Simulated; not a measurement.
The nobelium ion No+, 101 electrons, occupied as [Rn] 5f14 7s(up 0.875, down 0.125) (fractional occupations, a model configuration). Method: non-relativistic Kohn-Sham, PBE, spin-polarised, spherical densities, point nucleus; relativity is left out, which matters for an element this heavy; computed with a radial shooting solver on a logarithmic mesh with Libxc functionals.

Unscreened Slater integrals over Kohn-Sham orbitals (cm^-1). They are taken over the spin-up orbitals.

| integral | value |
|---|---|
| F0(7s,7s) | 48131 |
| F0(7s,5f) | 62077 |
| G3(7s,5f) | 2045.1 |
| F0(7s,6p) | 59647 |
| G1(7s,6p) | 4033.2 |
| F0(5f,5f) | 206090 |
| F2(5f,5f) | 102380 |
| F4(5f,5f) | 67037 |
| F6(5f,5f) | 49324 |
| F0(5f,6p) | 139200 |
| F2(5f,6p) | 53044 |
| G2(5f,6p) | 27586 |
| G4(5f,6p) | 21124 |
| F0(6p,6p) | 117240 |
| F2(6p,6p) | 63942 |

Cost: the calculation behind this took 0.27 s on one thread (processor not recorded).
